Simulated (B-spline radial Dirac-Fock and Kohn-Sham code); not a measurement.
**Ac⁸⁰⁺: scattering cross sections and density moments**

System: the Ac⁸⁰⁺ ion, configuration 1s2 2s2 2p5.

These are calculated numbers from a radial finite-basis atomic code; the model is relativistic Hartree-Fock (Dirac-Fock) wave functions, averaged over the configuration.

* Sum of ⟨r⟩: 0.4131 bohr
* Sum of ⟨r²⟩: 0.02643 bohr²
* Sum of ⟨1/r⟩: 414.41 per bohr
* Langevin diamagnetic susceptibility: -0.0209 × 10⁻⁶ cm³/mol
* Lamb shielding (α²/3)Σ⟨1/r⟩: 7356 ppm

Coherent scattering is the Thomson cross section weighted by f₀², without anomalous dispersion; incoherent scattering is Klein-Nishina weighted by S. The Lamb formula is the non-relativistic shielding expression. Electron correlation is left out. A dash stands where the photon energy is too low for the impulse approximation behind that column.

```
hν (keV)  coherent (b)  incoherent (b)  incoherent per electron (b)
       1         53.88               –                            –
       2         53.85               –                            –
  8.0478         53.40               –                            –
 17.4793         51.65               –                            –
      20         50.99               –                            –
      30         47.73               –                            –
     200         8.164           2.339                        0.260
     500         1.856           2.219                        0.247
```

Incoherent scattering overtakes coherent scattering between 200 and 500 keV.
